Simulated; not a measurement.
Species: Bh+. Configuration: [Rn] 5f14 6d4.5 7s1.5 (fractional occupations, a model configuration).

Method: Dirac Kohn-Sham, LDA (Slater exchange, Perdew-Wang correlation), spin-unpolarised, spherical densities, point nucleus; open shells are shared between the two j in proportion to 2j + 1; computed with a radial shooting solver on a logarithmic mesh with Libxc functionals.

Energy parts (eV):
total: -1139190.40
kinetic: 1573526.79
electron-nucleus: -3107129.32
Hartree: 411323.92
exchange-correlation: -16911.79

Orbitals (lengths in bohr, moments of r in powers of bohr; r(max) is where P^2 peaks):
| orbital | occ. | eigenvalue (eV) | <r^4> | <r> | r(max) | <r^2> | small-component weight |
|---|---|---|---|---|---|---|---|
| 1s1/2 | 2 | -170051.6 | 8.201e-08 | 0.01063 | 0.005889 | 0.0001636 | 1.85e-01 |
| 2s1/2 | 2 | -33804.38 | 0.00001019 | 0.04376 | 0.03763 | 0.002348 | 4.51e-02 |
| 2p1/2 | 2 | -32713.60 | 5.518e-06 | 0.03452 | 0.02536 | 0.001553 | 4.52e-02 |
| 2p3/2 | 4 | -24302.21 | 0.00001447 | 0.04707 | 0.03653 | 0.002706 | 3.52e-02 |
| 3s1/2 | 2 | -8934.277 | 0.0003654 | 0.1154 | 0.1078 | 0.01543 | 1.57e-02 |
| 3p1/2 | 2 | -8446.837 | 0.0003012 | 0.1074 | 0.09871 | 0.01363 | 1.57e-02 |
| 3p3/2 | 4 | -6433.558 | 0.0006040 | 0.1298 | 0.1205 | 0.01963 | 1.27e-02 |
| 3d3/2 | 4 | -5725.494 | 0.0003672 | 0.1109 | 0.09142 | 0.01444 | 1.26e-02 |
| 3d5/2 | 6 | -5363.445 | 0.0004405 | 0.1171 | 0.09686 | 0.01598 | 1.20e-02 |
| 4s1/2 | 2 | -2483.693 | 0.006962 | 0.2481 | 0.2387 | 0.06975 | 6.04e-03 |
| 4p1/2 | 2 | -2256.700 | 0.006841 | 0.2445 | 0.2337 | 0.06834 | 5.93e-03 |
| 4p3/2 | 4 | -1693.613 | 0.01254 | 0.2862 | 0.2742 | 0.09310 | 4.78e-03 |
| 4d3/2 | 4 | -1354.510 | 0.01210 | 0.2782 | 0.2602 | 0.08917 | 4.56e-03 |
| 4d5/2 | 6 | -1259.733 | 0.01407 | 0.2896 | 0.2709 | 0.09637 | 4.31e-03 |
| 4f5/2 | 6 | -813.0330 | 0.01205 | 0.2697 | 0.2229 | 0.08414 | 3.96e-03 |
| 4f7/2 | 8 | -785.7046 | 0.01293 | 0.2750 | 0.2274 | 0.08735 | 3.86e-03 |
| 5s1/2 | 2 | -616.1522 | 0.1054 | 0.4957 | 0.4789 | 0.2751 | 2.22e-03 |
| 5p1/2 | 2 | -519.0497 | 0.1184 | 0.5072 | 0.4861 | 0.2894 | 2.10e-03 |
| 5p3/2 | 4 | -363.3538 | 0.2195 | 0.5921 | 0.5641 | 0.3937 | 1.64e-03 |
| 5d3/2 | 4 | -226.2103 | 0.3094 | 0.6345 | 0.5883 | 0.4570 | 1.41e-03 |
| 5d5/2 | 6 | -203.7847 | 0.3661 | 0.6616 | 0.6114 | 0.4966 | 1.31e-03 |
| 5f5/2 | 6 | -46.6786 | 1.152 | 0.8220 | 0.6811 | 0.7977 | 8.57e-04 |
| 5f7/2 | 8 | -42.5855 | 1.302 | 0.8443 | 0.6953 | 0.8433 | 8.18e-04 |
| 6s1/2 | 2 | -106.5426 | 2.166 | 1.052 | 0.9750 | 1.235 | 5.94e-04 |
| 6p1/2 | 2 | -74.7686 | 3.162 | 1.145 | 1.038 | 1.470 | 4.99e-04 |
| 6p3/2 | 4 | -46.7902 | 7.243 | 1.400 | 1.246 | 2.204 | 3.34e-04 |
| 6d3/2 | 1.8 | -13.8690 | 37.03 | 1.988 | 1.589 | 4.600 | 1.60e-04 |
| 6d5/2 | 2.7 | -12.0400 | 50.29 | 2.138 | 1.692 | 5.335 | 1.37e-04 |
| 7s1/2 | 1.5 | -14.9842 | 99.78 | 2.700 | 2.364 | 8.177 | 8.65e-05 |

The highest occupied level is 6d5/2 at -12.040 eV. Summed over all electrons, <r^2> = 71.32 bohr^2, which gives a Langevin (diamagnetic) susceptibility term of -56.5 x 10^-6 cm^3/mol.

The calculation behind this took 0.35 s on one thread (processor not recorded).
